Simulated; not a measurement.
The numbers below are computed, except where a source is named.
All-electron atom: Bk25+ in [Xe] 4f14 5d4.

Level of theory: scalar-relativistic Kohn-Sham, SCAN, spin-polarised, spherical densities, finite nucleus; open shells are filled with parallel spins first (spin-orbit coupling, left out, can overturn this in heavy ions); meta-GGA in the generalised Kohn-Sham scheme; Fermi nuclear charge, rms radius 5.82 fm (estimated from 0.836 A^(1/3) + 0.57 fm) (a radial shooting solver on a logarithmic mesh with Libxc functionals).

Energy parts (hartree):
part                       energy
total                 -31815.1065
kinetic                38312.0499
electron-nucleus      -79632.1590
Hartree                10000.9606
exchange-correlation    -495.9581

Orbitals (lengths in bohr, moments of r in powers of bohr; <r^-3> diverges for s and p1/2; r(max) is where P^2 peaks):
| orbital | occ. | eigenvalue (hartree) | r(max) | <r> | <r^-3> | <r^2> |
|---|---|---|---|---|---|---|
| 1s up | 1 | -4881.757 | 0.007358 | 0.01260 | - | 0.0002247 |
| 1s down | 1 | -4881.754 | 0.007358 | 0.01260 | - | 0.0002247 |
| 2s up | 1 | -952.3232 | 0.04441 | 0.05282 | - | 0.003329 |
| 2s down | 1 | -952.2887 | 0.04441 | 0.05282 | - | 0.003329 |
| 2p up | 3 | -780.1500 | 0.03856 | 0.04998 | 59740 | 0.003068 |
| 2p down | 3 | -780.1137 | 0.03856 | 0.04998 | 59740 | 0.003068 |
| 3s up | 1 | -262.4005 | 0.1260 | 0.1363 | - | 0.02130 |
| 3s down | 1 | -262.3838 | 0.1260 | 0.1363 | - | 0.02130 |
| 3p up | 3 | -215.0093 | 0.1301 | 0.1418 | 14830 | 0.02335 |
| 3p down | 3 | -214.9879 | 0.1301 | 0.1418 | 14830 | 0.02335 |
| 3d up | 5 | -177.0920 | 0.1068 | 0.1294 | 1563 | 0.01956 |
| 3d down | 5 | -177.0560 | 0.1068 | 0.1294 | 1563 | 0.01956 |
| 4s up | 1 | -85.87290 | 0.2796 | 0.2926 | - | 0.09656 |
| 4s down | 1 | -85.81427 | 0.2797 | 0.2927 | - | 0.09657 |
| 4p up | 3 | -70.29167 | 0.3008 | 0.3167 | 4058 | 0.1138 |
| 4p down | 3 | -70.23869 | 0.3010 | 0.3166 | 4054 | 0.1137 |
| 4d up | 5 | -55.73286 | 0.3030 | 0.3269 | 396.7 | 0.1227 |
| 4d down | 5 | -55.66725 | 0.3032 | 0.3266 | 396.8 | 0.1225 |
| 4f up | 7 | -40.84828 | 0.2600 | 0.3164 | 91.44 | 0.1160 |
| 4f down | 7 | -40.77810 | 0.2600 | 0.3159 | 91.62 | 0.1156 |
| 5s up | 1 | -35.88488 | 0.5647 | 0.5802 | - | 0.3747 |
| 5s down | 1 | -35.58169 | 0.5628 | 0.5786 | - | 0.3728 |
| 5p up | 3 | -30.55886 | 0.6211 | 0.6371 | 1167 | 0.4528 |
| 5p down | 3 | -30.23052 | 0.6204 | 0.6357 | 1175 | 0.4510 |
| 5d up | 4 | -25.06604 | 0.6730 | 0.6940 | 109.9 | 0.5406 |

The highest occupied level is 5d up at -682.08 eV. For comparison, the ionisation energy in NIST's Atomic Spectra Database is 700 eV (theoretical). In exact Kohn-Sham theory the highest level is minus the ionisation energy, but local and semilocal functionals leave it too shallow, through self-interaction and a potential that decays too fast; potentials with the right tail come closer. Summed over all electrons, <r^2> = 9.748 bohr^2, which gives a Langevin (diamagnetic) susceptibility term of -7.72 x 10^-6 cm^3/mol. Spin moment in Bohr magnetons: 4. The spin density at the nucleus is -86.3 e/bohr^3 (1s -7.6, 2s -11.3, 3s 0.9, 4s 65.4, 5s -133.6). The electron density at the nucleus is 1.054e+07 e/bohr^3 (large components only).

Empty levels of this run are not shown, since the potential may be unsettled where no density lies.

Timing: the run behind this took 0.27 s (wall time) on one thread (processor not recorded).
